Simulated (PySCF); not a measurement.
These compounds are isomers of formula C₄H₅N₃.

A. SMILES Cc1cnnnc1
B. SMILES C=Cn1nccn1
C. SMILES C=Cn1ccnn1
D. `C=Cc1cnn[nH]1`

Spectrum 1. ¹H NMR (300 MHz, computed): δ 10.66 (br s, 1H), 8.14 (s, 1H), 6.80 (dd, J = 18.6, 12.7 Hz, 1H), 6.35 (d, J = 18.6 Hz, 1H), 5.78 (d, J = 12.7 Hz, 1H). ¹³C{¹H} NMR (computed): δ 142.9 (C), 132.3 (CH), 128.1 (CH), 124.2 (CH2).

Spectrum 2. ¹H NMR (300 MHz, computed): δ 9.17 (q, J = 1.0 Hz, 2H), 2.38 (t, J = 1.0 Hz, 3H). ¹³C{¹H} NMR (computed): δ 154.7 (CH), 134.2 (C), 17.9 (CH3).

Spectrum 3. ¹H NMR (300 MHz, computed): δ 7.77 (d, J = 1.4 Hz, 1H), 7.40 (d, J = 1.4 Hz, 1H), 7.26 (m, 1H), 7.05 (m, 1H), 5.42 (m, 1H). ¹³C{¹H} NMR (computed): δ 137.5 (CH), 134.6 (CH), 129.8 (CH), 111.6 (CH2).

Spectrum 4. ¹H NMR (300 MHz, computed): δ 7.75 (s, 2H), 7.50 (dd, J = 16.8, 10.3 Hz, 1H), 6.57 (dd, J = 16.8, 1.9 Hz, 1H), 5.34 (dd, J = 10.3, 1.9 Hz, 1H). ¹³C{¹H} NMR (computed): δ 139.8 (CH), 139.7 (CH), 109.8 (CH2).

[PySCF 2.14: J couplings at B3LYP/pcJ-1 (spin–dipole term left out of most H,H and C,H couplings); shieldings: GIAO PBE0/pcSseg-1; geometry: GFN2-xTB; fast rotation and ring inversion assumed for equivalent nuclei; relativity neglected; one computed conformer; in vacuum]

Referencing at the same level of theory: ¹H, ¹³C against TMS. Multiplet labels drop J under 1 Hz and among equivalent protons, and merge close values. Unscaled 3J(H,H) run several per cent high. Shifts are as computed. Against solution values, carbons near 30 ppm lie about +3 ppm off and those near 130 ppm about +5 ppm. Of 1211 compounds with measured shifts, 218 miss one by over three times the rms of a fit or turn the order of signals round; such compounds aren't used in these exercises. OH and NH positions are gas-phase values without hydrogen bonding to other molecules.

**Question.** Match each spectrum to its structure.

**Answer.** 1–D, 2–A, 3–C, 4–B.

- Spectrum 1 (D): 4 ¹³C signals; δC 128.1 is an alkene CH; δC 124.2 is a terminal =CH2 carbon.
- Spectrum 2 (A): 3 ¹³C signals; δC 154.7 is an aromatic CH next to a ring nitrogen; δC 17.9 is a methyl carbon on an aromatic ring.
- Spectrum 3 (C): 4 ¹³C signals; δC 134.6 is an alkene CH; δC 111.6 is a terminal =CH2 carbon.
- Spectrum 4 (B): 3 ¹³C signals; δC 139.8 is an alkene CH; δC 109.8 is a terminal =CH2 carbon.

Wall times with 12 atoms in the input: PBE0/pcSseg-1 NMR shielding (4 runs), 14 to 49 s each; B3LYP/pcJ-1 indirect spin-spin coupling (4 runs), 35 to 95 s each. They ran on one thread of Arm Neoverse V2 or Intel Xeon Platinum 8581C (where recorded). The times give a sense of scale, and aren't a controlled comparison. Some hosts were shared with other jobs, which can slow a run.
